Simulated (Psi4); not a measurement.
Intended: C2H3O, charge -1, singlet, at a GFN2-xTB geometry (a gas-phase anion, which may not be bound at this level), Psi4 with CAM-B3LYP/def2-SVP.

The Psi4 input:
```
memory 2 GB

molecule mol {
-1 1
O     0.18307973    0.30358841    0.10481694
C     0.01399973    0.30902939    0.19007090
H    -0.19132679    1.20747699    0.86167798
C    -1.01879722   -0.56413534    0.13347947
H    -1.93523585   -0.39299447    0.68579554
H    -0.97425000   -1.46589618   -0.46246509
}

set {
  basis def2-svp
  reference rks
}

energy('cam-b3lyp')
print_variables()
```

It wrote (shortened):

```
   => Loading Basis Set <=

    Name: DEF2-SVP
    Role: ORBITAL
    Keyword: BASIS

         ---------------------------------------------------------
                                   SCF
               by Justin Turney, Rob Parrish, Andy Simmonett
                          and Daniel G. A. Smith
                              RKS Reference
         ---------------------------------------------------------

  ==> Geometry <==

    Molecular point group: cs
    Full point group: Cs

    Geometry (in Angstrom), charge = -1, multiplicity = 1:

       Center              X                  Y                   Z               Mass
    ------------   -----------------  -----------------  -----------------  -----------------
         O            0.206971262930    -0.505388694621     0.000000000000    15.994914619570
         C            0.257362212622    -0.322778069114     0.000000000000    12.000000000000
         H            1.375953572236    -0.101020296164     0.000000000000     1.007825032230
         C           -0.509493605898     0.792668446501     0.000000000000    12.000000000000
         H           -0.068421915549     1.782445070338     0.000000000000     1.007825032230
         H           -1.590230489175     0.744556336963     0.000000000000     1.007825032230

  Running in cs symmetry.

  Rotational constants: A =      5.42162  B =      0.74613  C =      0.65587 [cm^-1]
  Rotational constants: A = 162536.22503  B =  22368.31088  C =  19662.36681 [MHz]
  Nuclear repulsion =  186.315225170945610

  Charge       = -1
  Multiplicity = 1
  Electrons    = 24
  Nalpha       = 12
  Nbeta        = 12

  ==> Algorithm <==

  SCF Algorithm Type is DF.
  DIIS enabled.
  MOM disabled.
  Fractional occupation disabled.
  Guess Type is SAD.
  Energy threshold   = 1.00e-06
  Density threshold  = 1.00e-06
  Integral threshold = 1.00e-12

  ==> Primary Basis <==

  Basis Set: DEF2-SVP
    Blend: DEF2-SVP
    Number of shells: 27
    Number of basis functions: 57
    Number of Cartesian functions: 60
    Spherical Harmonics?: true
    Max angular momentum: 2

  ==> DFT Potential <==

   => LibXC <=

    Version 7.1.2
    S. Lehtola, C. Steigemann, M. J. T. Oliveira, and M. A. L. Marques,  SoftwareX 7, 1–5 (2018) (10.1016/j.softx.2017.11.002)

   => Composite Functional: CAM-B3LYP <=

    CAM-B3LYP Hyb-GGA Exchange-Correlation Functional

    T. Yanai, D. P. Tew, and N. C. Handy,  Chem. Phys. Lett. 393, 51 (2004) (10.1016/j.cplett.2004.06.011)

[...]
   @DF-RKS iter   4:  -100.00494457612190   -2.54113e-02   9.38362e-04 DIIS/ADIIS
   @DF-RKS iter   5:  -100.00587957044569   -9.34994e-04   1.64905e-04 DIIS/ADIIS
   @DF-RKS iter   6:  -100.00591906718829   -3.94967e-05   4.94525e-05 DIIS
   @DF-RKS iter   7:  -100.00592559110268   -6.52391e-06   9.81803e-06 DIIS
   @DF-RKS iter   8:  -100.00592596786625   -3.76764e-07   2.90104e-06 DIIS
   @DF-RKS iter   9:  -100.00592598691992   -1.90537e-08   5.31225e-07 DIIS
  Energy and wave function converged.

  ==> Post-Iterations <==

   Electrons on quadrature grid:
      Ntotal   =   23.9999868545 ; deviation = -1.315e-05

    Orbital Energies [Eh]
    ---------------------

    Doubly Occupied:

[...]
    Virtual:

[...]
    Final Occupation by Irrep:
             Ap   App
    DOCC [    10,    2 ]
    NA   [    10,    2 ]
    NB   [    10,    2 ]

  @DF-RKS Final Energy:  -100.00592598691992

   => Energetics <=

    Nuclear Repulsion Energy =            186.3152251709456095
    One-Electron Energy =                -445.4033222083004375
    Two-Electron Energy =                 175.9885258216481816
    DFT Exchange-Correlation Energy =     -16.9063547712132554
    Empirical Dispersion Energy =           0.0000000000000000
    VV10 Nonlocal Energy =                  0.0000000000000000
    Total Energy =                       -100.0059259869199053

Computation Completed

Properties will be evaluated at   0.000000,   0.000000,   0.000000 [a0]

Properties computed using the SCF density matrix

 Multipole Moments:

 ------------------------------------------------------------------------------------
     Multipole            Electronic (a.u.)      Nuclear  (a.u.)        Total (a.u.)
 ------------------------------------------------------------------------------------

 L = 1.  Multiply by 2.5417464519 to convert [e a0] to [Debye]
 Dipole X            :          0.1256851           -0.2640270           -0.1383420
 Dipole Y            :         -2.5115825            2.2718549           -0.2397276
 Dipole Z            :          0.0000000            0.0000000            0.0000000
 Magnitude           :                                                    0.2767812

 ------------------------------------------------------------------------------------

  Variable Map:
  ----------------------------------------------------------------------------
[...]
  Array Variable Map:
  ----------------------------------------------------------------------------
[...]
[...]
```

Task: What went wrong, and how is it mended?

Result: Atom 1 was placed far too close to atom 2. The run ends without an error, but with the wrong result: -100.00593 Eh against -153.02575 Eh for the correct input (53.02 Eh). Signs: nuclear repulsion 186.32 Eh in place of 63.61 Eh. Mend: move it back to a bonding distance.
```diff
 -1 1
-O     0.18307973    0.30358841    0.10481694
-C     0.01399973    0.30902939    0.19007090
-H    -0.19132679    1.20747699    0.86167798
-C    -1.01879722   -0.56413534    0.13347947
-H    -1.93523585   -0.39299447    0.68579554
-H    -0.97425000   -1.46589618   -0.46246509
+O     1.141200    0.272756   -0.378289
+C     0.014000    0.309029    0.190071
+H    -0.191327    1.207477    0.861678
+C    -1.018797   -0.564135    0.133479
+H    -1.935236   -0.392994    0.685796
+H    -0.974250   -1.465896   -0.462465
 }
```
